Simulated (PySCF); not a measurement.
Isomers of C5H5NSi, mass 107.019 u with the commonest isotopes. Method used: PBE0-D3(BJ)/def2-SVP geometry optimisation, gas phase in PySCF 2.14.0. One conformer each, none proved a minimum here; rigid rotors.

Question: Order these by dipole moment, smallest first.
A. `[CH:1]#[C:2][SiH:3]([C:4]#[CH:5])[N:6]=[CH2:7]` with C2–Si3–N6–C7 1°
B. `N#CC1=CC=C[SiH2]1`
C. `C#C[C@@H]1C[Si@H]1C#N`

Answer: A (1.82 D), C (2.88 D), B (4.70 D).

Question: Order these by rotational constant C, smallest first.
A. `N#CC1=CC=C[SiH2]1`
B. `[CH:1]#[C:2][SiH:3]([C:4]#[CH:5])[N:6]=[CH2:7]` with C2–Si3–N6–C7 1°
C. `C#C[C@@H]1C[Si@H]1C#N`

Answer: C (1056 MHz), B (1205 MHz), A (1249 MHz).

Question: Order these by rotational constant A, largest first.
A. `N#CC1=CC=C[SiH2]1`
B. `C#C[C@@H]1C[Si@H]1C#N`
C. `[CH:1]#[C:2][SiH:3]([C:4]#[CH:5])[N:6]=[CH2:7]` with C2–Si3–N6–C7 1°

Answer: B (6588 MHz), A (4849 MHz), C (2508 MHz).

| SMILES | point group | Ia (u·Å²) | Ib (u·Å²) | Ic (u·Å²) | κ | μa (D) | μb (D) | μc (D) |
| --- | --- | --- | --- | --- | --- | --- | --- | --- |
| N#CC1=CC=C[SiH2]1 | Cs | 104.22 | 306.48 | 404.69 | -0.78 | 4.65 | 0.68 | 0.00 |
| C#C[SiH](C#C)N=C | C1 | 201.55 | 274.41 | 419.57 | -0.02 | 1.03 | 0.87 | 1.23 |
| C#C[C@@H]1C[Si@H]1C#N | C1 | 76.72 | 458.12 | 478.73 | -0.98 | 2.42 | 1.05 | 1.14 |

Timing: 3 timed runs behind this (PBE0-D3(BJ)/def2-SVP geometry optimisation; inputs of 12 atoms) took 43 to 75 s of wall time each, on one thread of various Arm Neoverse processors. The hosts were shared with other jobs.
